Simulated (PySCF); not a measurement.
Compound: (H2Al-mu-Et)2, C4H14Al2.
Z-matrix (Å and degrees, PBE0-D3(BJ)/def2-SVP geometry), rows numbered from 1:
```
Al
H   1  1.5875
H   1  1.5890  2  124.18
C   1  2.1639  2  105.25  3   123.64
C   4  1.5360  1  135.15  2  -153.11
Al  4  2.1435  1   71.98  2   128.30
H   6  1.5869  4  104.77  1  -130.38
H   6  1.5896  4  109.49  1    95.10
C   1  2.1447  2  103.34  3  -127.09
C   9  1.5312  1  114.08  2   -20.34
H   4  1.1117  1   71.73  2   -59.07
H   4  1.1043  1  113.31  2    36.94
H   5  1.1043  4  112.45  1  -106.39
H   5  1.1013  4  111.46  1   134.24
H   5  1.0997  4  111.17  1    13.13
H   9  1.1115  1   78.85  2    86.71
H   9  1.1108  1  133.88  2   177.82
H  10  1.1000  9  111.27  1    20.19
H  10  1.1014  9  111.81  1   140.59
H  10  1.1002  9  111.25  1   -99.14
```

The closed-shell ground state was solved at several levels (PySCF, density fitting, gas phase, non-relativistic).

```
                          level  basis functions  HOMO (eV)  LUMO (eV)  gap (eV)  dipole (D)
  PBE/pcSseg-1 (pcSseg-2 on Al)              224      -6.63      -0.85      5.78        0.81
                 PBE0/def2-SVPD              240      -7.82      -0.12      7.70        0.82
B3LYP/pcSseg-1 (pcSseg-2 on Al)              224      -7.67      -0.31      7.36        0.78
```

Question: What might PBE0/pcSseg-1 (pcSseg-2 on Al) (224 basis functions) give for the same quantities?

Answer: HOMO -7.85 eV, LUMO -0.12 eV, gap 7.73 eV, dipole 0.80 D.

Question: Over all these levels, which gives the widest orbital gap and which the narrowest?

Answer: PBE0/pcSseg-1 (pcSseg-2 on Al) (global hybrid, 25 % exact exchange) has the widest, 7.73 eV, and PBE/pcSseg-1 (pcSseg-2 on Al) (GGA) the narrowest, 5.78 eV. The two share the basis. From the narrowest to the widest the HOMO moves by -1.22 eV and the LUMO by +0.73 eV.

Question: In the pcSseg-1 (pcSseg-2 on Al) basis, how does the gap go with the fixed share of exact exchange?

Answer: PBE (0 %) 5.78 eV; B3LYP (20 %) 7.36 eV; PBE0 (25 %) 7.73 eV. Each rise in the share widens the gap here.

Question: How far do the dipole and the HOMO energy spread over the levels?

Answer: The dipole runs from 0.78 to 0.82 D (mean 0.80 D) and the HOMO from -7.85 to -6.63 eV.

Wall-clock times with 20 atoms in the input: B3LYP/pcSseg-1 Al:pcSseg-2 NMR shielding, 31 s; PBE0/pcSseg-1 Al:pcSseg-2 NMR shielding, 44 s; PBE/pcSseg-1 Al:pcSseg-2 NMR shielding, 49 s; TDDFT PBE0/def2-SVPD, 62 s. They ran on one thread of Arm Neoverse V1. The times give a sense of scale, and aren't a controlled comparison. The hosts were shared with other jobs.
